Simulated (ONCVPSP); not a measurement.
**Debugging a pseudopotential input (Hf (Z = 72), ONCVPSP 4.0.1)**

Command:

```bash
oncvpspr.x < Hf.dat > Hf.out
```

Input:

```
# ATOM AND REFERENCE CONFIGURATION
# atsym  z   nc   nv     iexc    psfile
  Hf 72.00    9    5        4      upf
#
#   n    l    f
    1    0    2.00
    2    0    2.00
    2    1    6.00
    3    0    2.00
    3    1    6.00
    3    2   10.00
    4    0    2.00
    4    1    6.00
    4    2   10.00
    4    3   14.00
    5    0    2.00
    5    1    6.00
    5    2    2.00
    6    0    2.00
#
# PSEUDOPOTENTIAL AND OPTIMIZATION
# lmax
    3
#
#   l,   rc,      ep,       ncon, nbas, qcut
    0    1.85    0.00    4    8    5.30
    1    1.75    0.00    3    8    7.70
    2    3.00    0.00    5    9    4.10
    3    0.90    0.00    4    9   19.60
#
# LOCAL POTENTIAL
# lloc, lpopt,  rc(5),   dvloc0
    3    5    0.90    0.00
#
# VANDERBILT-KLEINMAN-BYLANDER PROJECTORs
# l, nproj, debl
    0    2    1.90
    1    2    0.40
    2    3    4.00
    3    0    3.20
#
# MODEL CORE CHARGE
# icmod, fcfact, rcfact
    3    2.50    1.45
#
# LOG DERIVATIVE ANALYSIS
# epsh1, epsh2, depsh
    5.00   -4.00    0.02
#
# OUTPUT GRID
# rlmax, drl
    6.00    0.01
#
# TEST CONFIGURATIONS
# ncnf
    4
# nvcnf
#   n    l    f
    5
    4    3   14.00
    5    0    2.00
    5    1    6.00
    5    2    2.00
    6    0    1.00
#
    5
    4    3   14.00
    5    0    2.00
    5    1    6.00
    5    2    2.00
    6    0    0.00
#
    5
    4    3   14.00
    5    0    2.00
    5    1    6.00
    5    2    1.00
    6    0    0.00
#
    5
    4    3   13.00
    5    0    2.00
    5    1    6.00
    5    2    3.00
    6    0    1.00
#
```

This is an input that runs to its end, with one change: epsh1 and epsh2 swapped. The unchanged file is no sound one. Note: ghosts flagged at negative energy: s at -774.0 eV, p3/2 at -424.2 eV, d5/2 at -373.1 eV, p1/2 at -348.6 eV, d3/2 at -291.9 eV; no localised positive-energy state flagged. A true bound ghost makes a file unfit for plane-wave use. The potential misses its own reference levels by up to 1.0 eV, so it is not fit for use.

**Question.** How does the run end?

**Answer.** The program refuses the input: "test_data: must have epsh2 > epsh1".

```
ONCVPSP  (Optimized Norm-Conservinng Vanderbilt PSeudopotential)
relativistic version 4.0.1

test_data: must have epsh2 > epsh1
ERROR: test_data found   1 ERROR; stopping
```
